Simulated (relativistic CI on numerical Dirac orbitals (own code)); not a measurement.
# Line list: Electric-dipole lines, Rf⁹⁵⁺

Method of calculation: Dirac-Coulomb-Breit CI, KLI orbitals optimised for each configuration, QED by a radiative potential, unscaled Slater integrals (own radial code, finite nucleus).

Configuration list (outside the closed core 1s2): 2s²2p⁵, 2s2p⁶, 2s²2p⁴3s, 2s²2p⁴3p, 2s²2p⁴3d, 2p⁶3s, 2p⁶3p, 2s2p⁵3s, 2p⁶3d, 2s2p⁵3p, 2s²2p⁴4s, 2s2p⁵3d, 2s²2p⁴4p, 2s²2p⁴4d, 2s²2p⁴4f, 2s²2p³3s², 2s²2p³3s3p, 2s²2p⁴5s, 2s²2p³3s3d, 2s²2p⁴5p, 2s²2p³3p², 2s²2p⁴5d, 2s²2p⁴5f, 2s²2p⁴5g, 2s²2p³3p3d, 2s2p⁵4s, 2s2p⁴3s², 2s²2p³3d², 2s2p⁵4p, 2s2p⁵4d, 2s2p⁴3s3p, 2s2p⁵4f, 2s2p⁴3s3d, 2s2p⁴3p², 2s2p⁴3p3d, 2s2p⁵5s. Levels of other configurations are missing.

```
λ vac (Å)                  Lower                   Upper   A (s⁻¹)  E lower (eV)  E upper (eV)
   0.4710      2s²2p⁵ ²P°3/2 [1]     2s²2p⁴3d ²D3/2 [89]  8.49e+15           0.0       26322.7
   0.4712      2s²2p⁵ ²P°3/2 [1]     2s²2p⁴3d ²F5/2 [88]  6.18e+15           0.0       26313.9
   0.6377      2s²2p⁵ ²P°1/2 [2]     2s²2p⁴3d ²P1/2 [98]  1.20e+16        7335.7       26778.8
   0.6377      2s²2p⁵ ²P°3/2 [1]     2s²2p⁴3d ²D5/2 [25]  3.78e+15           0.0       19443.0
   0.6379      2s²2p⁵ ²P°1/2 [2]     2s²2p⁴3d ²D3/2 [97]  1.05e+16        7335.7       26772.6
   0.6381        2s2p⁶ ²S1/2 [3]    2s2p⁵3d ²P°3/2 [119]  8.39e+15        8174.4       27603.6
   0.6399      2s²2p⁵ ²P°3/2 [1]     2s²2p⁴3d ²P3/2 [24]  8.21e+15           0.0       19376.5
   0.6399      2s²2p⁵ ²P°3/2 [1]     2s²2p⁴3d ²D5/2 [23]  7.40e+15           0.0       19375.4
   0.6416        2s2p⁶ ²S1/2 [3]    2s2p⁵3d ²P°1/2 [116]  1.18e+16        8174.4       27498.3
   0.6428        2s2p⁶ ²S1/2 [3]    2s2p⁵3d ²D°3/2 [115]  3.64e+15        8174.4       27463.2
   1.8084   2s²2p⁴3p ⁴D°7/2 [10]     2s²2p⁴4d ⁴F9/2 [58]  5.85e+14       18671.2       25527.3
   1.8086   2s²2p⁴3p ²D°5/2 [11]     2s²2p⁴4d ²F7/2 [59]  4.52e+14       18672.5       25527.7
   1.8572    2s²2p⁴3d ²F7/2 [15]    2s²2p⁴4f ²G°9/2 [63]  1.17e+15       18893.9       25569.6
   1.8578    2s²2p⁴3d ²D3/2 [19]    2s²2p⁴4f ²F°5/2 [74]  1.13e+15       19004.2       25678.0
   1.8580    2s²2p⁴3d ⁴D5/2 [16]    2s²2p⁴4f ²G°7/2 [64]  8.92e+14       18898.1       25571.0
   1.9566    2s²2p⁴3d ⁴F9/2 [20]   2s²2p⁴4f ⁴G°11/2 [69]  1.18e+15       19316.4       25653.0
   1.9567    2s²2p⁴3d ²F7/2 [21]    2s²2p⁴4f ²G°9/2 [70]  1.03e+15       19317.4       25653.7
   1.9622    2s²2p⁴3d ²D5/2 [25]    2s²2p⁴4f ²F°7/2 [75]  1.16e+15       19443.0       25761.5
   1.9739    2s²2p⁴3d ²D5/2 [23]    2s²2p⁴4f ²F°7/2 [71]  8.80e+14       19375.4       25656.7
   1.9739    2s²2p⁴3d ²P3/2 [24]    2s²2p⁴4f ²D°5/2 [73]  7.76e+14       19376.5       25657.8
   4.1888    2s²2p⁴4d ⁴F9/2 [58]  2s²2p⁴5f ⁴G°11/2 [146]  2.19e+14       25527.3       28487.2
   4.2452   2s²2p⁴4f ²G°9/2 [63]   2s²2p⁴5g ²H11/2 [150]  3.58e+14       25569.6       28490.2
   4.2464   2s²2p⁴4f ²G°7/2 [64]    2s²2p⁴5g ²H9/2 [152]  3.12e+14       25571.0       28490.7
   4.2472   2s²2p⁴4f ²F°5/2 [74]    2s²2p⁴5g ²G7/2 [164]  3.54e+14       25678.0       28597.2
   4.3313  2s²2p⁴4f ⁴G°11/2 [69]   2s²2p⁴5g ⁴H13/2 [156]  3.61e+14       25653.0       28515.5
   4.3318   2s²2p⁴4f ²G°9/2 [70]   2s²2p⁴5g ²H11/2 [157]  3.32e+14       25653.7       28515.9
   4.3338   2s²2p⁴4f ²F°7/2 [75]    2s²2p⁴5g ²G9/2 [165]  3.61e+14       25761.5       28622.4
   4.3358   2s²2p⁴4f ²F°7/2 [71]    2s²2p⁴5g ²G9/2 [158]  3.08e+14       25656.7       28516.3
   5.2946     2s²2p⁴3s ⁴P5/2 [4]    2s²2p⁴3p ⁴D°7/2 [10]  5.91e+13       16329.5       18671.2
   5.3352    2s²2p⁴3p ²D°5/2 [7]     2s²2p⁴3d ²F7/2 [15]  4.17e+13       16570.0       18893.9
```

Terms are leading LS components. Brackets give the number of a level in order of energy, since labels repeat. The list gives strong lines, with weight on those to low levels, without lines whose two gauges differ by over a factor of 2.5, among the lowest 250 of 1520 levels, so that lines to higher ones, which can be the strongest, are missing. Levels whose partners in the same complex of configurations lie outside the list can be far off, and so can their lines. Rates are taken at the computed energies, electric ones in the length gauge.

At this charge energies of transitions that change n are usually good to better than 1 %, and those within a shell (Δn = 0) to a few per cent.

LS names give the leading component of a level, which can be under half, so a name can repeat, a term be missing and a line seem to break the LS rules.

Cost: the calculation behind this needed 3 s of wall time on one thread (processor not recorded).
